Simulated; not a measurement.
Results at the PBE0-D4/def2-TZVP geometry: HOMO–LUMO gap (PBE/def2-TZVPP) 3.21 eV; HOMO–LUMO gap (ωB97M-V/def2-TZVPP) 10.04 eV; LUMO energy (B3LYP/def2-TZVPP) -1.31 eV.

Task: Which molecule gave them?
A. `CS[CH2][SnH3]`
B. `[CH3][SnH]1[CH2][O]1`
C. `CBOC=[Se]`
D. `C[C](=O)[SnH3]`

Result: D. The others give `[CH3][SnH]1[CH2][O]1`: 2.81, 8.17, -2.05; `CS[CH2][SnH3]`: 4.50, 10.03, -0.12; `CBOC=[Se]`: 2.21, 8.48, -2.54.

B3LYP here is the variant with VWN-RPA as its local correlation; programs differ in this.

Wall-clock times of runs on species here: PBE0-D4/def2-TZVP relaxation (4 runs), 21 s to 1.8 min each. They ran on 4 threads of various Arm Neoverse and Intel Xeon processors. Shared hosts; development build.
